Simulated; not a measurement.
CH$_{2}$Cl, charge +1, singlet, geometry from GFN2-xTB (a state made from the parent by changing its charge). Base run: B3LYP/6-31G** run with an electronic-structure code.

The input:
Input:
```yaml
crystal:
  periodic: [false, false, false]
  atoms:
    - {symbol: C, position_ang: [-1.02179729, 0.00441857, -0.05802083]}
    - {symbol: Cl, position_ang: [0.54796997, -0.00236959, 0.03111544]}
    - {symbol: H, position_ang: [-1.58802518, 0.94412265, -0.09525762]}
    - {symbol: H, position_ang: [-1.59668052, -0.93035099, -0.08557986]}
basis:
  gaussian:
    orbitals: 6-31G__.json
hamiltonian:
  xc: b3lyp
total_charge: 1
```
The basis file holds 6-31G** in the JSON format of the Basis Set Exchange.

The base run was repeated with changes; each row names its change, and settings that it needs were set with it.

```json
[
 {"change": "base", "ΔE vs base (mEh)": "0.000"},
 {"change": "lower_state_search = light", "ΔE vs base (mEh)": "0.000"},
 {"change": "forces = on", "ΔE vs base (mEh)": "0.000"},
 {"change": "point_charge = charge:-1.0 position_ang:-3.4025, -1.6073, 3.2873", "ΔE vs base (mEh)": "-114.7"},
 {"change": "point_charge = charge:0.5 position_ang:-4.6729, 2.0574, -1.3146", "ΔE vs base (mEh)": "56.852"},
 {"change": "fitting.mean_field = cc-pVTZ-JKFIT", "ΔE vs base (mEh)": "-0.012"},
 {"change": "lower_state_search = full", "ΔE vs base (mEh)": "0.000"},
 {"change": "nuclear_model = gaussian", "ΔE vs base (mEh)": "0.423"},
 {"change": "final_grid = 14, 28, 59", "ΔE vs base (mEh)": "0.000"},
 {"change": "lower_state_search = off", "ΔE vs base (mEh)": "0.000"},
 {"change": "final_grid = 10, 20, 41", "ΔE vs base (mEh)": "0.000"}
]
```
